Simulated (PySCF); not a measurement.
**InAt: energy against distance**

Set-up: PySCF, scalar-relativistic core potentials, basis sets In def2-SVP with ECP28, At def2-SVP with ECP60. Energies in eV from In + At in their ground configurations at the same level. State: ¹Σ⁺ (singlet), closed shell.

All columns are PBE0. A positive dipole means In(−)At(+).

```
R (Å)  E (eV)  μ (D)  Mulliken charge on In (basis-dependent)  HOMO (eV)  LUMO (eV)  Mayer bond order  ⟨S²⟩
2.478  -2.590  -0.76                                     0.16      -6.24      -1.53              1.30  0.00
2.593  -3.058  -1.53                                     0.23      -6.40      -1.66              1.23  0.00
2.708  -3.306  -2.30                                     0.29      -6.52      -1.78              1.16  0.00
2.795  -3.390  -2.87                                     0.33      -6.58      -1.87              1.11  0.00
2.881  -3.412  -3.44                                     0.36      -6.61      -1.97              1.07  0.00
2.967  -3.386  -4.00                                     0.39      -6.60      -2.06              1.03  0.00
3.083  -3.300  -4.73                                     0.42      -6.41      -2.18              0.99  0.00
3.227  -3.137  -5.61                                     0.45      -6.20      -2.33              0.94  0.00
3.400  -2.898  -6.63                                     0.48      -5.96      -2.50              0.90  0.00
3.630  -2.553  -7.91                                     0.51      -5.70      -2.71              0.85  0.00
```

A fit through these points gives, at Re = 2.873 Å, μ = -3.39 D and dμ/dR = -6.54 D/Å; the reduced mass is 74.27 u.

Task: How strong is the fundamental in the double-harmonic approximation, I = 42.26·(dμ/dR)²/μred km/mol?

Result: I = 42.26·(-6.54)²/74.27 = 24.3 km/mol at PBE0.

Spin–orbit coupling is left out, which matters for elements this heavy, above all for dissociation energies.
